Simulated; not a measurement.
Species: At XXXIX. Configuration: [Kr] 4d10 4f1. Method: non-relativistic Kohn-Sham, PBE, spin-polarised, spherical densities, point nucleus; open shells are filled with parallel spins first (spin-orbit coupling, left out, can overturn this in heavy ions); relativity is left out, which matters for an element this heavy; computed with a radial shooting solver on a logarithmic mesh with Libxc functionals.

X-ray form factor f0, the Fourier transform of the density (f0(0) = 47):

| sin(theta)/lambda (1/angstrom) | f0 (electrons) |
|---|---|
| 0.05 | 46.935 |
| 0.1 | 46.741 |
| 0.15 | 46.420 |
| 0.2 | 45.977 |
| 0.25 | 45.417 |
| 0.3 | 44.746 |
| 0.4 | 43.108 |
| 0.5 | 41.138 |
| 0.6 | 38.925 |
| 0.8 | 34.126 |
| 1 | 29.375 |
| 1.25 | 24.216 |
| 1.5 | 20.283 |
| 2 | 15.555 |

Run time: the calculation behind this needed 0.21 s of wall time on one thread (processor not recorded).
